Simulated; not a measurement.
Reactions of C2H6F2Si, SMILES `CC(F)[SiH2]F`.

Isolated molecules relaxed with PBE0-D4/def2-TZVP; ΔE leaves out vibrations. CBS: MP2 limit from def2 TZ/QZ plus the TZ coupled-cluster correction, frozen cores. This one scheme is used for every species. Functionals use def2-TZVPP. def2 core potentials past Kr. For Te outer-core shells are correlated without core-valence functions, which leaves a few kJ/mol of doubt a bond. Each species was taken in one conformer, which may not be the lowest. Close contacts that the SMILES don't draw, and that count in the energies: F···Al 2.07 Å in `C[CH]([AlH2])[SiH2]F`.

```
                                                                 reaction  CCSD(T)/CBS(def2) (kJ/mol)
`CC(F)[SiH2]F` + `C=C[SiH2]O[SiH3]` → `C=C[SiH2]O[SiH2]F` + `CC(F)[SiH3]`                         -24
                `CC(F)[SiH2]F` + `NC[SiH2]N` → `CN[SiH2]CN` + `FC[SiH2]F`                          57
   `CC(F)[SiH2]F` + `N[SiH2][AlH2]` → `N[SiH2][SiH2]F` + `C[CH](F)[AlH2]`                           ?
                  `CC(F)[SiH2]F` + `[SiH3]S` → `CC(F)S[SiH3]` + `F[SiH3]`                          23
        `CC(F)[SiH2]F` + `CB(N)[SiH2]O` → `CC(F)[SiH2]N` + `CB(F)[SiH2]O`                          81
          `CC(F)[SiH2]F` + `BN[SiH](F)F` → `F[SiH2]N[SiH](F)F` + `BC(C)F`                          42
                            `CC(F)[SiH2]F` + `BNC` → `BNCC` + `FC[SiH2]F`                           ?
                            `CC(F)[SiH2]F` + `NCF` → `FCN[SiH2]F` + `CCF`                         -87
                 `CC(F)[SiH2]F` + `[AlH3]` → `C[CH]([AlH2])[SiH2]F` + H–F                        -125
                  `CC(F)[SiH2]F` + `NC[TeH]` → `NC([TeH])[SiH2]F` + `CCF`                           ?
```

Problem. Fill in the missing values. (Estimate.)

Solution. The calculation gave: `CC(F)[SiH2]F` + `N[SiH2][AlH2]` → `N[SiH2][SiH2]F` + `C[CH](F)[AlH2]`: +18.9 kJ/mol; `CC(F)[SiH2]F` + `BNC` → `BNCC` + `FC[SiH2]F`: +5.8 kJ/mol; `CC(F)[SiH2]F` + `NC[TeH]` → `NC([TeH])[SiH2]F` + `CCF`: -38.5 kJ/mol.

Largest T1 diagnostic: 0.013, for `CB(F)[SiH2]O`.

Wall-clock times of runs on species here (2 to 15 atoms): PBE0-D4/def2-TZVPP single point (29 runs), 0.15 to 7.5 s each on 2 to 4 threads, plus one NVIDIA H100 GPU for one of the runs; PBE0-D4/def2-TZVP vibrational analysis (20 runs), 1.2 s to 3.6 min each on 2 to 4 threads, plus one NVIDIA H100 GPU for one of the runs. They ran on various AMD EPYC, Arm Neoverse and Intel Xeon processors (where recorded). Some hosts and some GPUs were shared with other jobs. The program was a development build.
